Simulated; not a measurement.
Values are calculated unless marked as measured or tabulated.
How relativity changes the ionisation of the fermium ion Fm3+ ([Rn] 5f11) to Fm4+ ([Rn] 5f10). Spin-unpolarised spherical Kohn-Sham, PBE, point nucleus unless stated (finite: rms radius 5.8852 fm), a radial shooting solver on a logarithmic mesh with Libxc functionals. A level marked "c x" has the speed of light scaled by that factor and shares open shells by 2j + 1; other Dirac levels either fill j = l - 1/2 first or share by 2j + 1.

\begin{tabular}{lrrrrr}
level & E(Fm3+) (hartree) & E(Fm4+) (hartree) & IE (eV) & HOMO & <r> HOMO (bohr) \\ \hline
non-rel. & -31285.8079 & -31283.8946 & 52.062 & 5f & 0.9880 \\
scalar-rel. & -34731.9413 & -34730.3566 & 43.123 & 5f & 1.061 \\
scalar-rel., finite nucleus & -34691.0264 & -34689.4409 & 43.144 & 5f & 1.060 \\
Dirac, 2j+1 shares & -34921.4920 & -34919.9239 & 42.670 & 5f7/2 & 1.080 \\
Dirac, low j first & -34921.5903 & -34920.0624 & 41.576 & 5f7/2 & 1.082 \\
Dirac, 2j+1 shares, finite nucleus & -34879.4583 & -34877.8892 & 42.696 & 5f7/2 & 1.080 \\
Dirac, c x 1.25 & -33318.3845 & -33316.6917 & 46.064 & 5f7/2 & 1.041 \\
Dirac, c x 100 & -31286.0730 & -31284.1598 & 52.061 & 5f7/2 & 0.9880 \\
\end{tabular}

NIST Atomic Spectra Database: 39.3 eV (semi-empirical). The relativistic part of the total energy of Fm3+ is -3594 hartree (Dirac, 2j+1 shares, finite nucleus), 11 % of the non-relativistic value. Spin polarisation and multiplet splitting of open shells are left out at every level.

Beside tabulated values, note that relativity, absent from the non-relativistic runs, is large for the heavy elements, and spin-unpolarised runs miss the spin-polarisation part of the exchange energy of open shells, and scalar-relativistic runs lack spin-orbit coupling.

Run times: 16 timed runs behind this took 0.14 to 0.25 s of wall time each (median 0.21 s), on one thread (processor not recorded).
